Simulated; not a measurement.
A set of 12 reactions (group exchange), with CCSD(T)/CBS values in kJ/mol:

```csv
reaction,ΔE
`[SiH3][B]1[O][GeH2]1` + `C/N=C(\C)O` → `C/C(O)=N\[SiH3]` + `C[B]1[O][GeH2]1`,-136.2
`C/C=[CH]/[AlH2]` + `C=O` → `O=C/C=[CH]/[AlH2]` + CH₄,-37.4
`[BH2][Al]([NH2])[NH2]` + `OC1CC1` → `BC1(O)CC1` + `[NH2][AlH][NH2]`,-64.1
`B[CH2][Ga]([CH3])[F]` + `CCC` → `[CH3][GaH][F]` + `BCC(C)C`,73.7
`[CH3][SnH2][CH3]` + `C#C` → `C#[C][SnH2][CH3]` + CH₄,-43.3
`C#CC[CH2][GeH3]` + `N#C[SiH3]` → `C#C[SiH2]C#N` + `C[CH2][GeH3]`,-53.4
`C#C[SiH](C#C)C#C` + `[OH][GeH3]` → `C#[C][GeH2][OH]` + `C#C[SiH2]C#C`,16.0
`[CH3][SbH][SiH3]` + `BrC1O[SiH2]1` → `[SiH3][Si@H]1O[C@@H]1Br` + `[CH3][SbH2]`,31.1
`O=[C](S)[AlH][OH]` + CH₄ → `[CH3][AlH][C](=O)S` + H₂O,141.8
`[NH2][GaH][SiH2][SiH3]` + `CC=N` → `N=C[CH2][GaH][NH2]` + `[SiH3][SiH3]`,32.1
`CCCCCC(C)(C)C` + CH₄ → `CCCC(C)(C)C` + `CCC`,6.5
`BC(F)C[SiH3]` + `[SiH3][SnH3]` → `[BH2][SnH2][SiH3]` + `FCC[SiH3]`,1.4
```

Isolated molecules relaxed with PBE0-D4/def2-TZVP; ΔE leaves out vibrations. CBS: MP2 limit from def2 TZ/QZ plus the TZ coupled-cluster correction, frozen cores. This one scheme is used for every species. Double bonds are as drawn, so ΔE can hold a change between cis and trans. Functionals use def2-TZVPP. B3LYP here is the variant with VWN-RPA as its local correlation; programs differ in this. def2 core potentials past Kr. For Br, Ga, Ge, Sb, Sn outer-core shells are correlated without core-valence functions, which leaves a few kJ/mol of doubt a bond. Scalar relativity is left out up to krypton. One conformer a species, not always the lowest.

Question: Give the mean, mean absolute and largest difference (level minus CCSD(T)/CBS, kJ/mol) for: PBE-D4, B3LYP-D4, ωB97M-V, B2PLYP, PBE, PBE0, B3LYP, HF/def2-TZVPP, SCS-MP2/def2-TZVPP, HF/def2-QZVPP, MP2/def2-QZVPP, SCS-MP2/def2-QZVPP, MP2/CBS(def2), CCSD/CBS(def2). (Best estimate.)

Answer: The calculation gave: 
```json
{"level": "PBE-D4", "mean": "0.9", "mean absolute": "6.0", "largest": "11.8"}
{"level": "B3LYP-D4", "mean": "1.0", "mean absolute": "3.2", "largest": "7.5"}
{"level": "ωB97M-V", "mean": "-0.4", "mean absolute": "3.2", "largest": "10.4"}
{"level": "B2PLYP", "mean": "-0.2", "mean absolute": "3.0", "largest": "10.3"}
{"level": "PBE", "mean": "0.6", "mean absolute": "6.2", "largest": "12.3"}
{"level": "PBE0", "mean": "0.3", "mean absolute": "3.9", "largest": "8.6"}
{"level": "B3LYP", "mean": "0.6", "mean absolute": "4.4", "largest": "-11.2"}
{"level": "HF/def2-TZVPP", "mean": "-0.1", "mean absolute": "10.0", "largest": "37.3"}
{"level": "SCS-MP2/def2-TZVPP", "mean": "-1.0", "mean absolute": "2.9", "largest": "8.4"}
{"level": "HF/def2-QZVPP", "mean": "-0.2", "mean absolute": "10.1", "largest": "37.0"}
{"level": "MP2/def2-QZVPP", "mean": "-1.5", "mean absolute": "4.3", "largest": "-13.5"}
{"level": "SCS-MP2/def2-QZVPP", "mean": "-0.9", "mean absolute": "2.9", "largest": "6.9"}
{"level": "MP2/CBS(def2)", "mean": "-1.3", "mean absolute": "4.4", "largest": "-13.8"}
{"level": "CCSD/CBS(def2)", "mean": "0.4", "mean absolute": "2.1", "largest": "9.2"}
```

The largest T1 diagnostic in the set is 0.017, for `O=[C](S)[AlH][OH]` (customary mark 0.02).

CCSD(T)/CBS is a level of theory with its own doubt, and the functionals carry their triple-zeta basis error, so these figures describe this set and don't rank the functionals.

Wall-clock times of runs on species here (3 to 29 atoms): PBE-D4/def2-TZVPP single point (44 runs), 0.25 to 15 s each on 2 to 4 threads, plus one NVIDIA H100 GPU for 3 of the runs; B3LYP-D4/def2-TZVPP single point (44 runs), 0.25 to 16 s each on 2 to 4 threads, plus one NVIDIA H100 GPU for 3 of the runs; wB97M-V/def2-TZVPP single point (44 runs), 0.55 to 22 s each on 2 to 4 threads, plus one NVIDIA H100 GPU for 3 of the runs; CCSD(T)/def2-QZVPP single point (8 runs), 1.4 s to 8.8 min each on 2 to 4 threads, plus one NVIDIA H100 GPU for one of the runs; PBE0-D4/def2-TZVP relaxation (44 runs), 0.8 s to 2.1 min each on 2 to 4 threads, plus one NVIDIA H100 GPU for 3 of the runs; PBE0-D4/def2-TZVP vibrational analysis (34 runs), 0.8 s to 5.4 min each on 2 to 4 threads. They ran on various AMD EPYC, Arm Neoverse and Intel Xeon processors (where recorded). Some hosts and some GPUs were shared, so the times are rough. The program was a development build.
